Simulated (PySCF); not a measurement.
Atom-mapped SMILES (the numbers label the heavy atoms): `[CH3:1][CH2:2][O:3][C:4](=[O:5])[c:6]1[cH:7][cH:8][cH:9][cH:10][cH:11]1`. Hydrogens are named by the atom that carries them.

GIAO shifts from PySCF 2.14.0 with density-fitted response routines on PBE0-D3(BJ)/def2-SVP geometries (one conformer, non-relativistic, equivalent nuclei averaged), against TMS at the same level and in the same medium; PCM means IEF-PCM chloroform.

Measured (solution, not stated per compound (mostly CDCl3 or CCl4); Pretsch, Buehlmann, Badertscher, Structure Determination of Organic Compounds, 4th ed. (2009)): C2 60.8, C1 14.4, H(C2) 4.37, H(C1) 1.38 ppm.

Which unscaled values do PBE0/pcSseg-1, PCM; WP04/pcSseg-1, PCM; wB97X-D/pcSseg-1, PCM give, and how close are they?

## Answers


```json
{"atoms": "C2", "measured": "60.8", "PBE0/pcSseg-1, PCM": "62.2", "WP04/pcSseg-1, PCM": "65.7", "wB97X-D/pcSseg-1, PCM": "62.2"}
{"atoms": "C1", "measured": "14.4", "PBE0/pcSseg-1, PCM": "16.3", "WP04/pcSseg-1, PCM": "17.9", "wB97X-D/pcSseg-1, PCM": "16.6"}
{"atoms": "H(C2)", "measured": "4.37", "PBE0/pcSseg-1, PCM": "4.45", "WP04/pcSseg-1, PCM": "4.34", "wB97X-D/pcSseg-1, PCM": "4.42"}
{"atoms": "H(C1)", "measured": "1.38", "PBE0/pcSseg-1, PCM": "1.37", "WP04/pcSseg-1, PCM": "1.38", "wB97X-D/pcSseg-1, PCM": "1.39"}
```

Mean absolute error for ¹³C: PBE0/pcSseg-1, PCM 1.7, WP04/pcSseg-1, PCM 4.2, wB97X-D/pcSseg-1, PCM 1.8 ppm.

Mean absolute error for ¹H: PBE0/pcSseg-1, PCM 0.04, WP04/pcSseg-1, PCM 0.02, wB97X-D/pcSseg-1, PCM 0.03 ppm.

Wall-clock times with 21 atoms in the input: PBE0/pcSseg-1 NMR shielding, 2.5 min; WP04/pcSseg-1 NMR shielding, 2.7 min; wB97X-D/pcSseg-1 NMR shielding, 3.2 min. They ran on one thread (processor not recorded). Each time covers all that its run computed.
